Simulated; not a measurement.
Th XXXV, configuration [Kr] 4d10 4f10 (the NIST ground configuration).

Calculated with a radial shooting solver on a logarithmic mesh with Libxc functionals: non-relativistic Kohn-Sham, LDA (Slater exchange, Perdew-Wang correlation), spin-unpolarised, spherical densities, point nucleus; relativity is left out, which matters for an element this heavy.

Energy parts (eV):
part                       energy
total                  -646861.37
kinetic                 646718.85
electron-nucleus      -1469895.93
Hartree                 186241.38
exchange-correlation     -9925.67

Orbitals (lengths in bohr, moments of r in powers of bohr; <r^-3> diverges for s and p1/2; r(90%) holds 90 % of the orbital's charge):
orbital,occ.,eigenvalue (eV),<r^-3>,<r>,r(90%),<1/r>
1s,2,-97037.43,-,0.01681,0.0299,89.40
2s,2,-17675.64,-,0.07040,0.108,21.18
2p,6,-17130.00,26270,0.05937,0.0957,21.23
3s,2,-5235.109,-,0.1751,0.255,8.346
3p,6,-4970.200,5952,0.1661,0.247,8.312
3d,10,-4475.016,1080,0.1440,0.222,8.257
4s,2,-2049.288,-,0.3654,0.518,3.883
4p,6,-1927.390,1640,0.3634,0.520,3.818
4d,10,-1701.613,277.8,0.3560,0.521,3.690
4f,10,-1395.428,73.43,0.3340,0.506,3.492

The highest occupied level is 4f at -1395.4 eV. The density falls to 0.001 e/bohr^3 at r = 1.08 bohr. The electron density at the nucleus is 5.245e+05 e/bohr^3.

The calculation behind this took 0.08 s of wall time on one thread (processor not recorded).
